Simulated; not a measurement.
Problem. All-electron calculation, scalar-relativistic Kohn-Sham, LB94 model potential, spin-polarised, spherical densities, finite nucleus; open shells are filled with parallel spins first (spin-orbit coupling, left out, can overturn this in heavy ions); Fermi nuclear charge, rms radius of each element as measured or else 0.836 A^(1/3) + 0.57 fm. Program: a radial shooting solver on a logarithmic mesh with Libxc functionals. Response by self-consistent Sternheimer equations with the Hartree and adiabatic LDA kernel, the relativistic mass of each level held fixed and spin-orbit coupling left out. For heavy and open-shell atoms this level of theory can miss by tens of per cent. Estimate the static dipole polarisabilities of Zr2+ ([Kr] 4d2) and Db+ ([Rn] 5f14 6d2 7s2) and the C6 coefficients of the three pairs.

Solution. alpha = 11.10 and 33.92 bohr^3; C6 = 55.11 (Zr2+-Zr2+), 135.8 (Zr2+-Db+), 347.1 (Db+-Db+) hartree bohr^6.

Of two timed runs behind this, the shorter took 0.89 s of wall time and the longer 2.3 s, on one thread (processor not recorded).
